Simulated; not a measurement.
The same hydrogenolysis along the group B, Al, Ga, In.

Computed with an electronic-structure code on PBE0-D4/def2-TZVP structures; ΔE is electronic, products minus reactants. CBS: MP2 limit from def2 TZ/QZ plus the TZ coupled-cluster correction, frozen cores. This one scheme is used for every species. DFT in def2-TZVPP. def2 core potentials past Kr. For Ga, In outer-core shells are correlated without core-valence functions, which leaves a few kJ/mol of doubt a bond. Scalar relativity is left out up to krypton. Each species was taken in one conformer, which may not be the lowest.

```json
{"reaction": "`CCB(O)O` + H₂ → `OBO` + `CC`", "CCSD(T)/CBS(def2) (kJ/mol)": "-21"}
{"reaction": "`C[CH2][Al]([OH])[OH]` + H₂ → `[OH][AlH][OH]` + `CC`", "CCSD(T)/CBS(def2) (kJ/mol)": "-31"}
{"reaction": "`C[CH2][Ga]([OH])[OH]` + H₂ → `[OH][GaH][OH]` + `CC`", "CCSD(T)/CBS(def2) (kJ/mol)": "-30"}
{"reaction": "`C[CH2][In]([OH])[OH]` + H₂ → `[OH][InH][OH]` + `CC`", "CCSD(T)/CBS(def2) (kJ/mol)": "?"}
```

Fill in the missing values. (Best estimate.)

The calculation gave: `C[CH2][In]([OH])[OH]` + H₂ → `[OH][InH][OH]` + `CC`: -40.5 kJ/mol.

Largest T1 diagnostic: 0.017, for `[OH][InH][OH]`.

Wall times of runs on species here (2 to 12 atoms): PBE0-D4/def2-TZVPP single point (10 runs), 0.05 to 4.9 s each; PBE0-D4/def2-TZVP vibrational analysis (9 runs), 0.15 s to 4.5 min each. They ran on 2 to 4 threads of various AMD EPYC, Arm Neoverse and Intel Xeon processors (where recorded). Some hosts were shared, so the times are rough. The program was a development build.
